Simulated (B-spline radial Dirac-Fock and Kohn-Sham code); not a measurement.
## Magnetic form factor of the 4d shell of Rn⁴³⁺

System: the Rn⁴³⁺ ion in the configuration [Kr] 4d7.

The run's input, task.json:

```json
{"items": [{
  "Z": 86,
  "q": 43,
  "cfg": [[1, 0, 2], [2, 0, 2], [2, 1, 6], [3, 0, 2], [3, 1, 6], [3, 2, 10], [4, 0, 2], [4, 1, 6], [4, 2, 7]],
  "A": 222,
  "rrms": 5.6915,
  "do": ["scatter"],
  "s": [0.0, 0.05, 0.1, 0.15, 0.2, 0.25, 0.3, 0.35, 0.4, 0.45, 0.5, 0.6, 0.7, 0.8, 0.9, 1.0, 1.1, 1.2, 1.4, 1.6, 1.8, 2.0, 2.5, 3.0, 3.5, 4.0, 5.0, 6.0],
  "pz": [0, 0.1, 0.2, 0.3, 0.4, 0.5, 0.6, 0.8, 1.0, 1.2, 1.4, 1.6, 1.8, 2.0, 2.5, 3.0, 4.0, 5.0, 7.0, 10.0, 15.0, 20.0, 30.0, 40.0, 60.0, 100.0],
  "hv_scatter": [2000, 5000, 8047.8, 17479.3, 20000, 30000, 500000, 1000000]
}]}
```

Command: `python xray_run.py task.json out`

These are calculated numbers from an atomic code on a B-spline grid; the model is relativistic Hartree-Fock (Dirac-Fock) wave functions, averaged over the configuration. ⟨j_K⟩ is the integral of the 4d radial density with the spherical Bessel function j_K(4πsr), s = sin θ/λ.

| s (Å⁻¹) | ⟨j0⟩ | ⟨j2⟩ | ⟨j4⟩ |
| --- | --- | --- | --- |
| 0 | 1.0000 | 0.0000 | 0.0000 |
| 0.05 | 0.9975 | 0.0010 | 0.0000 |
| 0.1 | 0.9899 | 0.0040 | 0.0000 |
| 0.15 | 0.9775 | 0.0090 | 0.0000 |
| 0.2 | 0.9602 | 0.0158 | 0.0001 |
| 0.25 | 0.9385 | 0.0243 | 0.0002 |
| 0.3 | 0.9125 | 0.0344 | 0.0004 |
| 0.35 | 0.8826 | 0.0459 | 0.0008 |
| 0.4 | 0.8491 | 0.0585 | 0.0013 |
| 0.45 | 0.8125 | 0.0721 | 0.0021 |
| 0.5 | 0.7733 | 0.0864 | 0.0031 |
| 0.6 | 0.6885 | 0.1160 | 0.0061 |
| 0.7 | 0.5987 | 0.1455 | 0.0106 |
| 0.8 | 0.5076 | 0.1729 | 0.0167 |
| 0.9 | 0.4186 | 0.1966 | 0.0245 |
| 1 | 0.3346 | 0.2154 | 0.0339 |
| 1.1 | 0.2581 | 0.2283 | 0.0447 |
| 1.2 | 0.1907 | 0.2352 | 0.0564 |
| 1.4 | 0.0866 | 0.2306 | 0.0807 |
| 1.6 | 0.0233 | 0.2058 | 0.1029 |

Radial moments of the shell: ⟨r²⟩ = 0.1373, ⟨r⁴⟩ = 0.02760, ⟨r⁶⟩ = 0.007313 in powers of bohr.
